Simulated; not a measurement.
H$_{2}$F$_{4}$Ga$_{2}$, singlet, at the geometry of the source list. Base run: PBE0/pcseg-1.

The program was given this input:
Input:
```yaml
crystal:
  periodic: [false, false, false]
  atoms:
    - {symbol: Ga, position_ang: [1.26510000, 0.00000000, 0.00000000]}
    - {symbol: Ga, position_ang: [-1.26510000, 0.00000000, -0.00000000]}
    - {symbol: H, position_ang: [-0.00000000, 1.33270000, -0.00000000]}
    - {symbol: F, position_ang: [2.08290000, -0.00000000, 1.52740000]}
    - {symbol: F, position_ang: [2.08290000, -0.00000000, -1.52740000]}
    - {symbol: H, position_ang: [-0.00000000, -1.33270000, -0.00000000]}
    - {symbol: F, position_ang: [-2.08290000, -0.00000000, 1.52740000]}
    - {symbol: F, position_ang: [-2.08290000, -0.00000000, -1.52740000]}
basis:
  gaussian:
    orbitals: pcseg-1.json
hamiltonian:
  xc: pbe0
```
The basis file holds pcseg-1 in the JSON format of the Basis Set Exchange.

Each row names what was changed in the base input (with any setting that the change needs).

```tsv
change	basis functions	E (Eh)
base	120	-4249.00986
basis = x2c-SVPall; relativity = spin-free X2C	130	-4286.91568
basis = jorge-DZP-DKH; relativity = spin-free X2C; nucleus = Gaussian	156	-4287.76497
basis = x2c-SVPall; relativity = spin-free X2C; nucleus = Gaussian	130	-4286.89838
basis = x2c-SVPall; relativity = none	130	-4234.62335
basis = jorge-DZP-DKH; relativity = spin-free X2C	156	-4287.78480
basis = jorge-DZP-DKH; relativity = none	156	-4240.68352
basis = ANO-RCC-VDZP; relativity = spin-free X2C; nucleus = Gaussian	120	-4288.04958
basis = ANO-RCC-VDZP; relativity = none	120	-4227.57609
basis = ANO-RCC-VDZP; relativity = spin-free X2C	120	-4288.07169
```

Totals shift with the method and basis; they matter in differences.

The program warned in this series: the basis is contracted for relativity, which the run leaves out.

Basis sets contracted for a relativistic Hamiltonian are a mismatch without it, so the rows without relativity aren't non-relativistic limits. No row has spin-orbit coupling; sets with core potentials leave out the core electrons.
